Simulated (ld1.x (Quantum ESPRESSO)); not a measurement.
caesium (Cs): PAW pseudisation with PBE, scalar-relativistic reference atom.

Input for ld1.x (Quantum ESPRESSO) 7.5:

```
&input
   title='Cs', zed=55., rel=1, dft='PBE', iswitch=3,
   config='[Xe] 5d0 6s1 6p0',
   nld=3, rlderiv=5.10, eminld=-4.0, emaxld=5.0, deld=0.02
 /
 &inputp
   pseudotype=3, lpaw=.true., tm=.true., lloc=-1, rcloc=3.25,
   nlcc=.true., new_core_ps=.true., rcore=2.85,
   which_augfun='BESSEL', rmatch_augfun=2.75,
   file_pseudopw='Cs.UPF', file_wfcaegen='ae.wfc', file_wfcncgen='nc.wfc', file_beta='beta', file_chi='chi', file_wfcusgen='us.wfc'
 /
6
5S  1  0   2.00   0.00  2.85  3.40  0.0
6S  2  0   1.00   0.00  2.85  3.40  0.0
5P  2  1   6.00   0.00  3.30  4.05  0.0
6P  3  1   0.00   0.00  3.30  4.05  0.0
5D  3  2   0.00   0.00  3.50  4.70  0.0
5D  3  2   0.00   1.50  3.50  4.70  0.0
 &test
   configts(1)='5s2 5p6 5d0 6s1 6p0'
 /
```

Command:

```bash
ld1.x < Cs.in > Cs.out
```

Output (shortened: banner, matrices, multipoles, cross overlaps and the repeated all-electron block are left out):

```
Program LD1 v.7.5
     --------------------------- All-electron run ----------------------------

     Cs
     scalar relativistic calculation

     atomic number is 55.00
     dft =PBE   lsd =0 sic =0 latt =0  beta=0.20 tr2=1.0E-14
     Exchange-correlation= PBE
                           (   1   4   3   4   0   0   0)
     mesh =1251 r(mesh) = 101.25750 a.u. xmin = -7.00 dx = 0.01250
     1 Ry =  13.60569312 eV, c = 137.03599908

     n l     nl                  e(Ry)          e(Ha)          e(eV)
     1 0     1S 1( 2.00)     -2631.2632     -1315.6316    -35800.1590
     2 0     2S 1( 2.00)      -412.7392      -206.3696     -5615.6028
     2 1     2P 1( 6.00)      -370.2338      -185.1169     -5037.2869
     3 0     3S 1( 2.00)       -85.8062       -42.9031     -1167.4532
     3 1     3P 1( 6.00)       -72.1296       -36.0648      -981.3729
     4 0     4S 1( 2.00)       -16.1912        -8.0956      -220.2926
     4 1     4P 1( 6.00)       -11.8194        -5.9097      -160.8113
     3 2     3D 1(10.00)       -52.0614       -26.0307      -708.3317
     5 0     5S 1( 2.00)        -1.9647        -0.9824       -26.7316
     5 1     5P 1( 6.00)        -0.9935        -0.4968       -13.5178
     4 2     4D 1(10.00)        -5.4572        -2.7286       -74.2490
     5 2     5D 1( 0.00)        -0.0282        -0.0141        -0.3837
     6 0     6S 1( 1.00)        -0.1533        -0.0767        -2.0862
     6 1     6P 1( 0.00)        -0.0543        -0.0271        -0.7384

     final scf error:  6.5E-15 reached in  27 iterations

     Etot =  -15573.867606 Ry,   -7786.933803 Ha, -211893.263387 eV

     Ekin =   16409.340735 Ry,    8204.670368 Ha,  223260.454391 eV
     Encl =  -37688.139950 Ry,  -18844.069975 Ha, -512773.266540 eV
     Eh   =    6088.920038 Ry,    3044.460019 Ha,   82843.977482 eV
     Exc  =    -383.988428 Ry,    -191.994214 Ha,   -5224.428720 eV

     normalization and overlap integrals

     s(1S/1S) =  1.000000  <r> =   0.0261  <r2> =    0.0009  r(max) =   0.0169
     s(2S/2S) =  1.000000  <r> =   0.1121  <r2> =    0.0148  r(max) =   0.0947
     s(2P/2P) =  1.000000  <r> =   0.0982  <r2> =    0.0118  r(max) =   0.0765
     s(3S/3S) =  1.000000  <r> =   0.2990  <r2> =    0.1022  r(max) =   0.2739
     s(3P/3P) =  1.000000  <r> =   0.2970  <r2> =    0.1023  r(max) =   0.2672
     s(4S/4S) =  1.000000  <r> =   0.6947  <r2> =    0.5447  r(max) =   0.6409
     s(4P/4P) =  1.000000  <r> =   0.7394  <r2> =    0.6221  r(max) =   0.6738
     s(3D/3D) =  1.000000  <r> =   0.2736  <r2> =    0.0884  r(max) =   0.2215
     s(5S/5S) =  1.000000  <r> =   1.7413  <r2> =    3.4190  r(max) =   1.5375
     s(5P/5P) =  1.000000  <r> =   2.0872  <r2> =    4.9775  r(max) =   1.7863
     s(4D/4D) =  1.000000  <r> =   0.8366  <r2> =    0.8151  r(max) =   0.7172
     s(5D/5D) =  1.000000  <r> =   6.2222  <r2> =   50.4685  r(max) =   3.5084
     s(6S/6S) =  1.000000  <r> =   5.6889  <r2> =   36.9488  r(max) =   4.7954
     s(6P/6P) =  1.000000  <r> =   8.0986  <r2> =   75.1784  r(max) =   6.7205

     ------------------------ End of All-electron run ------------------------

     --------------------- Generating PAW atomic setup --------------------

      Generating local potential from pseudized AE potential:
      Matching radius rcloc =   3.2500

      Local pseudo, rcloc= 3.214 Estimated cut-off energy=     2.42 Ry

      Computing core charge for nlcc:

       r > 2.87 : true rho core
      Core charge pseudized with two Bessel functions
      Integrated core pseudo-charge :   0.16
      Wfc-us  5S rcutus= 3.379  Estimated cut-off energy=     5.04 Ry
      Wfc-us  6S rcutus= 3.379  Estimated cut-off energy=    10.26 Ry
      Wfc-us  5P rcutus= 4.026  Estimated cut-off energy=     5.42 Ry
      Wfc-us  6P rcutus= 4.026  Estimated cut-off energy=    10.17 Ry
      Wfc-us  5D rcutus= 4.677  Estimated cut-off energy=     5.10 Ry
      Wfc-us  5D rcutus= 4.677  Estimated cut-off energy=     5.83 Ry

     Required augmentation: BESSEL   radius:    2.750000
     Suggested rho cutoff for augmentation:  12.97 Ry

     Estimated PAW energy = -415.699042 Ryd

     ------------------- End of pseudopotential generation -------------------

     Computing logarithmic derivative in   5.07302
     Computing logarithmic derivative in   5.07302
     Computing the partial wave expansion
     R is outside the sphere for l=    0 j= 0.00
     R is outside the sphere for l=    0 j= 0.00
     R is outside the sphere for l=    1 j= 0.00
     R is outside the sphere for l=    1 j= 0.00
     R is outside the sphere for l=    2 j= 0.00
     R is outside the sphere for l=    2 j= 0.00

     ---------------------- Testing the pseudopotential ----------------------

     Cs
     scalar relativistic calculation

     atomic number is 55.00   valence charge is  9.00
     dft = SLA  PW   PBX  PBC   lsd =0 sic =0 latt =0  beta=0.20 tr2=1.0E-14
     mesh =1251 r(mesh) = 101.25750 xmin = -7.00 dx = 0.01250

     n l     nl             e AE (Ry)        e PS (Ry)    De AE-PS (Ry)
     1 0     5S   1( 2.00)       -1.96474       -1.96473       -0.00001
     2 1     5P   1( 6.00)       -0.99354       -0.99353       -0.00001
     3 2     5D   1( 0.00)       -0.02820       -0.02820       -0.00000
     2 0     6S   1( 1.00)       -0.15333       -0.15333       -0.00000
     3 1     6P   1( 0.00)       -0.05427       -0.05427       -0.00000

     eps = 7.2E-15  iter =  5

     Etot =  -15573.867606 Ry,   -7786.933803 Ha, -211893.263387 eV
     Etotps =  -415.699031 Ry,    -207.849515 Ha,   -5655.873445 eV

     Ekin =      73.197206 Ry,      36.598603 Ha,     995.898728 eV
     Encl =    -137.164649 Ry,     -68.582324 Ha,   -1866.220118 eV
     Ehrt =      32.256849 Ry,      16.128425 Ha,     438.876790 eV
     Ecxc =    -383.988438 Ry,    -191.994219 Ha,   -5224.428845 eV
     (Ecc =      -0.053283 Ry,      -0.026642 Ha,      -0.724954 eV)

     ---------------------- End of pseudopotential test ----------------------
```

The ghost test of this file was not conclusive. Its overlap operator is not positive definite in a basis up to 400 Ry (lowest eigenvalue s -0.02, p -8.86), so the file is unfit for use: the generalised eigenproblem breaks down once the basis is large enough, and its test numbers describe a broken file.

Generation and configuration tests took about 1.8 s on one core of a shared server CPU.
